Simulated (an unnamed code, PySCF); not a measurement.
Here is a job for the unnamed code.
Unnamed-code input:
```yaml
crystal:
  periodic: [false, false, false]
  atoms:
    - {symbol: N, position_ang: [0.97128942, 1.38993730, -0.17320413]}
    - {symbol: Si, position_ang: [1.75330031, -0.08677387, -0.17183149]}
    - {symbol: N, position_ang: [0.66248570, -1.48036245, -0.15613117]}
    - {symbol: Si, position_ang: [-0.99162389, -1.34963151, 0.24420475]}
    - {symbol: N, position_ang: [-1.68418900, 0.15527348, -0.17831757]}
    - {symbol: Si, position_ang: [-0.66363073, 1.57086144, 0.14513596]}
    - {symbol: H, position_ang: [2.68707511, -0.34638794, 0.97568392]}
    - {symbol: H, position_ang: [2.57572476, -0.34018384, -1.39231583]}
    - {symbol: H, position_ang: [1.10062366, -2.37593949, -0.02010163]}
    - {symbol: H, position_ang: [-1.72116822, -2.42527539, -0.48092993]}
    - {symbol: H, position_ang: [-1.25108403, -1.52069039, 1.69505650]}
    - {symbol: H, position_ang: [-2.05396142, 0.17396467, -1.11494531]}
    - {symbol: H, position_ang: [-1.28959927, 2.62358772, -0.70135263]}
    - {symbol: H, position_ang: [-1.06735281, 1.87460119, 1.54734565]}
basis:
  gaussian:
    orbitals: def2-SVP
total_charge: -1
magnetization: {spin_polarized: false}
correlation: {method: mp2, electrons: outside_noble_gas}
accuracy: high
```

Problem. Convert this to an input for PySCF.

Solution. This is not unique; one that fits is 
```python
from pyscf import gto, scf, mp

mol = gto.Mole()
mol.atom = '''
    N     0.971289    1.389937   -0.173204
    Si    1.753300   -0.086774   -0.171831
    N     0.662486   -1.480362   -0.156131
    Si   -0.991624   -1.349632    0.244205
    N    -1.684189    0.155273   -0.178318
    Si   -0.663631    1.570861    0.145136
    H     2.687075   -0.346388    0.975684
    H     2.575725   -0.340184   -1.392316
    H     1.100624   -2.375939   -0.020102
    H    -1.721168   -2.425275   -0.480930
    H    -1.251084   -1.520690    1.695056
    H    -2.053961    0.173965   -1.114945
    H    -1.289599    2.623588   -0.701353
    H    -1.067353    1.874601    1.547346
'''
mol.basis = 'def2-svp'
mol.charge = -1
mol.spin = 0
mol.verbose = 4
mol.build()

mf = scf.RHF(mol)
mf.kernel()

pt = mp.MP2(mf, frozen=18)
pt.kernel()
print('E(MP2) = %.10f' % pt.e_tot)
```

Both were run: the unnamed code gave -1035.348552 Eh and PySCF -1035.348552 Eh, 0.000 mEh apart.
